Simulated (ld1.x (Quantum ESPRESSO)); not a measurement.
## radon (Rn): one change to a TM potential, before and after

```
Element                 : Rn
Generator               : ld1.x (Quantum ESPRESSO) 7.5
Type                    : norm-conserving Troullier–Martins (Kleinman–Bylander form)
Functional              : PBE
Relativity              : scalar-relativistic
Frozen core             : [Xe] 4f14 5d10
Valence charge          : 8
Reference configuration : 6s2 6p6
Partial waves           : 6p (bound): rc 1.60 bohr; 6d channel at 0.05 Ry: rc 1.55 bohr; 6s (bound): rc 1.45 bohr
Local potential         : the s channel
Core correction         : none
```

Change: core correction a·sin(br)/r model core inside 1.26 bohr.

Cutoffs: the cutoffs (Ry, on a coarse ladder) from which the occupation-weighted sum of valence levels, in a spherical-Bessel basis at the reference potential, stays within 10 and 1 mRy of its value at 400 Ry; they do not see the model core or the augmentation charge, which bear on the density cutoff. Errors are all-electron minus pseudo energies relative to the spin-unpolarised reference configuration.

**Question.** How do hardness, ghosts and transferability respond?

**Answer.** The potential gets neither clearly harder nor softer (90 Ry and 180 Ry → 90 Ry and 180 Ry); both files keep a bound ghost (d); of the 6 tests that both files solve, the error grows in 4 and shrinks in 0 by more than 15 % and 0.3 meV (median size 20.9 → 26.6 meV). A model core, the more so a compact one, raises the density cutoff, which this test does not measure.

```tsv
quantity	base	changed
cutoff, loose	90 Ry	90 Ry
cutoff, tight	180 Ry	180 Ry
bound ghosts	d	d
error for 6s2 6p5, meV [ΔE 11.75 eV]	-6.1	-6.4
error for 6s2 6p4, meV [ΔE 32.13 eV]	-22	-26
error for 6s2 6p3, meV [ΔE 61.84 eV]	-57	-81
error for 6s2 6p5.5, meV [ΔE 4.85 eV]	-2.3	-2.4
error for 6s1 6p6, meV [ΔE 26.72 eV]	+20	-27
error for 6s2 6p2, meV [ΔE 101.42 eV]	-116	-209
s: phases at 1.76 bohr within 0.05 rad from the reference energy up to (Ry; the scan ends near 5)	1.7	1.7
p: phases at 1.76 bohr within 0.05 rad from the reference energy up to (Ry; the scan ends near 5)	0.8	0.8
d: phases at 1.76 bohr within 0.05 rad from the reference energy up to (Ry; the scan ends near 5)	2.9	2.9
```

 A true bound ghost makes a file unfit for plane-wave use even where its test errors are small: the radial tests pick states by their node count and pass the ghost by.

Of two timed runs behind this, the shorter took 1.6 s of wall time and the longer 2.2 s, on one thread (processor not recorded).
